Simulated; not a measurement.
`C=CN([SiH3])[SiH2]Cl` + HBr → `Cl[SiH2]Br` + `C=CN[SiH3]`  (ligand exchange at the Si–N bond)

Calculated with an electronic-structure code (gas phase, PBE0-D4/def2-TZVP geometries, no zero-point term in ΔE). CCSD(T)/CBS is the MP2 limit (def2-TZVPP, def2-QZVPP) plus CCSD(T) − MP2 in def2-TZVPP, frozen cores. This one scheme is used for every species. Functionals use def2-TZVPP. B3LYP here is the variant with VWN-RPA as its local correlation; programs differ in this. For Br outer-core shells are correlated without core-valence functions, which leaves a few kJ/mol of doubt a bond. Scalar relativity is left out up to krypton. Each species was taken in one conformer, which may not be the lowest.

| level | ΔE (kJ/mol) | difference from CCSD(T)/CBS |
| --- | --- | --- |
| PBE-D4 | -43.9 | -6.9 |
| r2SCAN-D4 | -43.9 | -6.9 |
| PBE0-D4 | -43.4 | -6.4 |
| B3LYP-D4 | -38.3 | -1.3 |
| ωB97X-V | -39.6 | -2.6 |
| ωB97M-V | -37.9 | -0.9 |
| B2PLYP | -45.4 | -8.4 |
| PBE | -54.2 | -17.2 |
| PBE0 | -52.5 | -15.5 |
| B3LYP | -54.5 | -17.5 |
| MP2/def2-TZVPP | -32.8 | 4.2 |
| SCS-MP2/def2-TZVPP | -34.9 | 2.1 |
| CCSD/def2-TZVPP | -34.7 | 2.3 |
| HF/def2-QZVPP | -56.5 | -19.5 |
| SCS-MP2/def2-QZVPP | -37.8 | -0.8 |
| HF/CBS(def2) | -56.4 | -19.4 |
| CCSD(T)/CBS | -37.0 | 0 |

Largest T1 diagnostic among the species: 0.012.

In def2-TZVPP, CCSD(T) changes the Hartree–Fock value by +25.8 kJ/mol (the triples alone add +3.4 kJ/mol) and MP2 changes it by +24.3 kJ/mol. The D4 term adds +16.2 kJ/mol with B3LYP and +9.2 kJ/mol with PBE0; it sums over pairs of atoms, weighted by their polarisabilities, and B3LYP, whose exchange is more repulsive, gets the larger term.

CCSD(T)/CBS has its own doubt, a few kJ/mol and more with outer-core shells, so smaller differences from it don't rank the levels.

Wall times of runs on species here (2 to 14 atoms): PBE-D4/def2-TZVPP single point (4 runs), 0.55 to 2.7 s each on 2 threads, plus one NVIDIA H100 GPU for one of the runs; PBE0-D4/def2-TZVP vibrational analysis (3 runs), 3.5 to 86 s each on 2 threads, plus one NVIDIA H100 GPU for one of the runs. The processor was AMD EPYC 7R13 (where recorded). Some hosts and some GPUs were shared, so the times are rough. The program was a development build.
